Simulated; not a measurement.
Q: All-electron atom: Og in [Rn] 5f14 6d10 7s2 7p6 (a chosen configuration; the ground configuration is not known). All-electron calculation, Dirac Kohn-Sham, exchange-only LDA, spin-unpolarised, spherical densities, finite nucleus; Fermi nuclear charge, rms radius 6.14 fm (estimated from 0.836 A^(1/3) + 0.57 fm). Program: a radial shooting solver on a logarithmic mesh with Libxc functionals. Some entries of the table are withheld. Estimate them.

orbital,occ.,eigenvalue (eV),<r^2> (bohr^2)
1s1/2,2,(1),(2)
2s1/2,2,-46236.70,0.001627
2p1/2,2,-45365.93,0.001008
2p3/2,4,-30608.92,0.002155
3s1/2,2,-12554.48,0.01092
3p1/2,2,-12065.14,0.009377
3p3/2,4,-8463.515,0.01536
3d3/2,4,-7631.610,0.01116
3d5/2,6,-7062.083,0.01265
4s1/2,2,-3693.077,0.04913
4p1/2,2,-3438.853,0.04703
4p3/2,4,-2394.035,0.07074
4d3/2,4,-1984.393,0.06645
4d5/2,6,-1826.689,0.07296
4f5/2,6,(3),0.06127
4f7/2,8,(4),0.06407
5s1/2,2,-1019.727,0.1862
5p1/2,2,-900.3648,0.1902
5p3/2,4,-588.0438,0.2807
5d3/2,4,-410.7045,(5)
5d5/2,6,-368.4856,(6)
6s1/2,2,(7),0.7231
6p1/2,2,-169.9987,0.7968
5f5/2,6,-155.5385,0.4241
5f7/2,8,-145.7340,0.4441
6p3/2,4,-95.3521,1.244
6d3/2,4,-38.0125,(8)
6d5/2,6,-31.0299,(9)
7s1/2,2,-25.9428,3.671
7p1/2,2,-13.6594,4.977
7p3/2,4,-4.6516,10.52

A: 
(1) 1s1/2 eigenvalue (eV): -221390.2
(2) 1s1/2 <r^2> (bohr^2): 0.0001160
(3) 4f5/2 eigenvalue (eV): -1291.224
(4) 4f7/2 eigenvalue (eV): -1244.011
(5) 5d3/2 <r^2> (bohr^2): 0.3088
(6) 5d5/2 <r^2> (bohr^2): 0.3386
(7) 6s1/2 eigenvalue (eV): -217.0496
(8) 6d3/2 <r^2> (bohr^2): 1.805
(9) 6d5/2 <r^2> (bohr^2): 2.053

Timing: the calculation behind this took 0.25 s of wall time on one thread (processor not recorded).
